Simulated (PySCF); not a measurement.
# Finite-field polarisability of B⁻ (boron, charge -1)

[He] 2s2 2p2, high-spin 3P determinant. Computed with PySCF 2.14 in dyall-av2z (11s7p2d, 42 functions), with the non-relativistic Hamiltonian (point nucleus). Frozen: 1s2. Energy changes in a uniform field (μhartree):

| axis | F (au) | HF | MP2 | CCSD | CCSD(T) |
| --- | --- | --- | --- | --- | --- |
| x | 0.0022 | -95.943 | -95.359 | -94.252 | -95.629 |
| x | 0.0044 | -383.842 | -381.499 | -377.072 | -382.606 |
| y | 0.0013 | -97.412 | -95.059 | -106.689 | -108.607 |
| y | 0.0026 | -394.942 | -379.276 | -428.806 | -435.567 |

By symmetry the remaining axis equals y.

Problem. Derive α along x at CCSD(T) from the two fields.

Solution. With ΔE = −αF²/2 − γF⁴/24, α = −(16 ΔE(F) − ΔE(2F))/(6F²) = 39.51 bohr³.

Problem. And the mean polarisability at each level?

Solution. The components xx, yy, zz at CCSD(T) are 39.51, 128.4, 128.4, the third axis being equal by symmetry to one of the two computed. Means: HF 89.72, MP2 88.19, CCSD 97.02, CCSD(T) 98.78 bohr³.

The polarisability of an anion needs two sets of diffuse s and p functions; this basis lacks them, so these values show the method and not the converged property.

A double-zeta set is small for polarisabilities.
